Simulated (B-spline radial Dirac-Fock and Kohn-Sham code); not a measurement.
# Magnetic form factor of the 4d shell of Rf⁶⁴⁺

System: the Rf⁶⁴⁺ ion, configuration [Kr] 4d4 (predicted ground configuration).

The run's input, task.json:

```json
{"items": [{
  "Z": 104,
  "q": 64,
  "cfg": [[1, 0, 2], [2, 0, 2], [2, 1, 6], [3, 0, 2], [3, 1, 6], [3, 2, 10], [4, 0, 2], [4, 1, 6], [4, 2, 4]],
  "A": 267,
  "rrms": 5.9532,
  "do": ["scatter"],
  "s": [0.0, 0.03, 0.04, 0.05, 0.07, 0.09, 0.11, 0.14, 0.17, 0.22, 0.27, 0.34, 0.43, 0.55, 0.69, 0.87, 1.1, 1.38, 1.75, 2.2, 2.78, 3.51, 4.43],
  "pz": [0, 0.1, 0.15, 0.21, 0.31, 0.45, 0.66, 0.96, 1.4, 2.0, 3.0, 4.3, 6.3, 9.2, 13.0, 20.0, 29.0, 42.0, 61.0, 88.0, 130.0],
  "hv_scatter": [2000, 5000, 8047.8, 20000, 50000, 100000, 200000, 500000]
}]}
```

Launch: `python xray_run.py task.json out`

These are calculated numbers from an atomic code on a B-spline grid; the model is Dirac-Fock densities. ⟨j_K⟩ is the integral of the 4d radial density with the spherical Bessel function j_K(4πsr), s = sin θ/λ.

| s (Å⁻¹) | ⟨j0⟩ | ⟨j2⟩ | ⟨j4⟩ |
| --- | --- | --- | --- |
| 0 | 1.0000 | 0.0000 | 0.0000 |
| 0.03 | 0.9995 | 0.0002 | 0.0000 |
| 0.04 | 0.9991 | 0.0004 | 0.0000 |
| 0.05 | 0.9986 | 0.0006 | 0.0000 |
| 0.07 | 0.9972 | 0.0011 | 0.0000 |
| 0.09 | 0.9954 | 0.0018 | 0.0000 |
| 0.11 | 0.9932 | 0.0027 | 0.0000 |
| 0.14 | 0.9889 | 0.0044 | 0.0000 |
| 0.17 | 0.9837 | 0.0065 | 0.0000 |
| 0.22 | 0.9729 | 0.0108 | 0.0000 |
| 0.27 | 0.9594 | 0.0161 | 0.0001 |
| 0.34 | 0.9363 | 0.0252 | 0.0002 |
| 0.43 | 0.8998 | 0.0393 | 0.0006 |
| 0.55 | 0.8407 | 0.0617 | 0.0015 |
| 0.69 | 0.7596 | 0.0913 | 0.0035 |
| 0.87 | 0.6427 | 0.1314 | 0.0082 |
| 1.1 | 0.4861 | 0.1789 | 0.0184 |
| 1.38 | 0.3081 | 0.2203 | 0.0375 |

Radial moments of the shell: ⟨r²⟩ = 0.07696, ⟨r⁴⟩ = 0.008631, ⟨r⁶⟩ = 0.001260 in powers of bohr.
